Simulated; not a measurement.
System: SnNH2Cl, charge 0, singlet. SnNH2Cl (SMILES [NH2][Sn][Cl]).
B3LYP-D3(BJ)/def2-TZVP minimum from the program:
```xyz
5

Sn    -0.3289    -0.4462     0.1807
Cl     0.0690     1.8582    -0.4137
N      1.5780    -0.9990    -0.1982
H      1.9392    -1.9359    -0.0928
H      2.2857    -0.3534    -0.5200
```

Total energies in hartree. Open shells are spin-unrestricted; no spin-orbit coupling. Cores are frozen in correlated methods (noble-gas shells, and filled d and f shells in the p block). Past Kr the def2 sets carry scalar-relativistic core potentials. Where a partner has so few electrons that a lower coupled-cluster level is exact, that level stands in. Spin-orbit terms, left out, reach several kcal/mol for Br and I, and more for heavier atoms.

| species | HF/def2-TZVPP | CCSD(T)/def2-TZVPP | HF/def2-QZVPP | CCSD(T)/def2-QZVPP | CCSD(T)/def2-SVP | CCSDT(Q)/def2-SVP |
|---|---|---|---|---|---|---|
| 1: SnNH2Cl (SMILES [Cl][Sn][NH2]) | -728.58095 | -729.12181 | -728.59878 | -729.18098 | -728.75338 | -728.75544 |
| 2: Sn (triplet) | -213.33992 | -213.39742 | -213.34066 | -213.40091 | -213.38486 | -213.38510 |
| 3: Cl (doublet) | -459.47685 | -459.66464 | -459.48954 | -459.69535 | -459.44599 | -459.44629 |
| 4: N (quartet) | -54.40275 | -54.51594 | -54.40439 | -54.52502 | -54.42172 | -54.42189 |
| 5: H (doublet) | -0.49981 | -0.49981 | -0.49998 | -0.49998 | -0.49928 | -0.49928 |

### Question
Work out the atomisation energy (electronic, to ground-state atoms) in kJ/mol: take Hartree-Fock from def2-QZVPP, extrapolate the CCSD(T) correlation energy as X^-3 (X = 3, 4), and add CCSDT(Q) - CCSD(T) in def2-SVP. 1 hartree = 2625.5 kJ/mol.

### Answer

Species 1: correlation (64·(-0.58220) - 27·(-0.54086))/37 = -0.61237; step -0.00206; E1 = -728.59878 + (-0.61237) + (-0.00206) = -729.21321
Species 2: correlation (64·(-0.06025) - 27·(-0.05750))/37 = -0.06226; step -0.00024; E2 = -213.34066 + (-0.06226) + (-0.00024) = -213.40316
Species 3: correlation (64·(-0.20581) - 27·(-0.18779))/37 = -0.21896; step -0.00030; E3 = -459.48954 + (-0.21896) + (-0.00030) = -459.70880
Species 4: correlation (64·(-0.12063) - 27·(-0.11319))/37 = -0.12606; step -0.00017; E4 = -54.40439 + (-0.12606) + (-0.00017) = -54.53062
Species 5: correlation (64·(0.00000) - 27·(0.00000))/37 = 0.00000; step +0.00000; E5 = -0.49998 + (0.00000) + (+0.00000) = -0.49998
-1·E1 +1·E2 +1·E3 +1·E4 +2·E5 = 0.57067 hartree = 1498.3 kJ/mol.
